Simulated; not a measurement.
Results of a calculation; reference values are marked as such.
Isoelectronic series with 9 electrons, all held in the configuration [He] 2s2 2p5, which need not be the ground one along the series. Code: a radial shooting solver on a logarithmic mesh with Libxc functionals. Model: scalar-relativistic Kohn-Sham, BLYP, spin-unpolarised, spherical densities, point nucleus. Total energies (hartree) and mean radii <r> (bohr) (* marks an orbital that is empty in some or all of the ions):

ion,E (hartree),3d*,3p*,3s*,2p,2s
Cm87+,-18949.3878,0.1155,0.1304,0.1284,0.04951,0.05276
Md92+,-21408.8758,0.1089,0.1224,0.1190,0.04647,0.04863
Sg97+,-24124.8719,0.1030,0.1152,0.1102,0.04370,0.04475
Rg102+,-27145.3240,0.09758,0.1086,0.1020,0.04117,0.04106
Lv107+,-30541.6906,0.09268,0.1026,0.09408,0.03884,0.03750

Time and hardware: 5 timed runs behind this took 0.08 to 0.09 s of wall time each (median 0.08 s), on one thread (processor not recorded).
